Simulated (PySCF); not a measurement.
# 4-(methylthio)benzonitrile, C8H7NS

Molfile (atoms numbered from 1):
```
C8H7NS
     RDKit          3D

 17 17  0  0  0  0  0  0  0  0999 V2000
    3.0986    0.3139   -0.2008 C   0  0  0  0  0  0  0  0  0  0  0  0
    2.1550   -1.1615    0.2037 S   0  0  0  0  0  0  0  0  0  0  0  0
    0.5094   -0.5702    0.3328 C   0  0  0  0  0  0  0  0  0  0  0  0
    0.1257    0.7653    0.1489 C   0  0  0  0  0  0  0  0  0  0  0  0
   -1.2081    1.1342    0.2727 C   0  0  0  0  0  0  0  0  0  0  0  0
   -2.1872    0.1811    0.5822 C   0  0  0  0  0  0  0  0  0  0  0  0
   -3.5587    0.5654    0.7080 C   0  0  0  0  0  0  0  0  0  0  0  0
   -4.6710    0.8786    0.8098 N   0  0  0  0  0  0  0  0  0  0  0  0
   -1.8033   -1.1581    0.7673 C   0  0  0  0  0  0  0  0  0  0  0  0
   -0.4747   -1.5256    0.6439 C   0  0  0  0  0  0  0  0  0  0  0  0
    3.0398    1.0678    0.5976 H   0  0  0  0  0  0  0  0  0  0  0  0
    4.1408   -0.0210   -0.2919 H   0  0  0  0  0  0  0  0  0  0  0  0
    2.7838    0.7492   -1.1604 H   0  0  0  0  0  0  0  0  0  0  0  0
    0.8634    1.5305   -0.0927 H   0  0  0  0  0  0  0  0  0  0  0  0
   -1.4990    2.1762    0.1279 H   0  0  0  0  0  0  0  0  0  0  0  0
   -2.5589   -1.9077    1.0088 H   0  0  0  0  0  0  0  0  0  0  0  0
   -0.1856   -2.5693    0.7892 H   0  0  0  0  0  0  0  0  0  0  0  0
  1  2  1  0
  2  3  1  0
  3  4  1  0
  4  5  2  0
  5  6  1  0
  6  7  1  0
  7  8  3  0
  6  9  2  0
  9 10  1  0
 10  3  2  0
  1 11  1  0
  1 12  1  0
  1 13  1  0
  4 14  1  0
  5 15  1  0
  9 16  1  0
 10 17  1  0
M  END
```

Computed with TDDFT CAM-B3LYP/aug-cc-pVDZ excited states, vertical, gas phase (PySCF 2.14.0). Geometry: PBE0-D3(BJ)/def2-SVP.

**Question.** How strongly do the lowest singlets absorb one photon, and two photons of half the energy?

**Answer.** δ for parallel linear polarisation; σ at the peak of a Lorentzian of half width 0.1 eV, single beam; Ω is circular over linear.
```
state  E (eV)      f  photon λ (nm)  δ (au)  σ (GM)     Ω                                main
   S1    4.74  0.290            523     508    4.18  0.81    HOMO→LUMO 0.64, HOMO→LUMO+2 0.26
   S2    4.82  0.189            515     352    2.99  0.73    HOMO→LUMO+2 0.51, HOMO→LUMO 0.30
   S3    5.37  0.000            462    30.6    0.32  1.50  HOMO→LUMO+1 0.60, HOMO→LUMO+9 0.09
   S4    5.73  0.002            433    52.1    0.63  1.50  HOMO→LUMO+3 0.49, HOMO→LUMO+1 0.23
   S5    6.00  0.164            413      18    0.24  0.82  HOMO−1→LUMO 0.69, HOMO→LUMO+2 0.21
   S6    6.13  0.014            404    71.2    0.98  1.50  HOMO→LUMO+4 0.73, HOMO→LUMO+6 0.09
```

Among these, the strongest one-photon state is S1, the strongest two-photon state S1, with a dipole change of 3.6 D (relaxed, norm of the difference vector).

Run time: the PySCF run behind this (17 atoms in its input) took 4 min (wall time) on one thread of Arm Neoverse V1. The host was shared, so the time is rough.
